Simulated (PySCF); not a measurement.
Constitutional and geometric isomers with formula H6O2Si3. All species are isolated molecules in the gas phase. One relaxed conformer stands for each flexible species; it need not be the lowest. Strings in code marks are SMILES.

The four lowest singlet excitations (Tamm–Dancoff). These are ωB97X-D3(BJ)/def2-TZVP // B3LYP-D3(BJ)/def2-TZVP (PySCF) values and carry that method's errors. Excitations are Tamm–Dancoff values on a coarser integration grid. The basis has no diffuse functions, so Rydberg states are missing or too high.

```csv
state,energy (eV),wavelength (nm),oscillator strength
S1,5.11,243,0.021
S2,6.32,196,0.043
S3,6.38,194,0.012
S4,6.47,192,0.187
```

Q: Which member gives these states?
A. `O=[SiH][Si@@H](O)[SiH3]` (O–Si–Si–Si torsion 119°, Si–Si–O–H torsion -2°)
B. `O[Si@@]1([SiH3])O[SiH2]1` (H–O–Si–Si torsion 178°)
C. `O[SiH](O)[SiH]=[SiH2]`
D. `O=[Si](O)[SiH2][SiH3]` (Si–Si–O–H torsion -178°, O–Si–Si–Si torsion -108°)

A: D, `O=[Si](O)[SiH2][SiH3]` (Si–Si–O–H torsion -178°, O–Si–Si–Si torsion -108°)
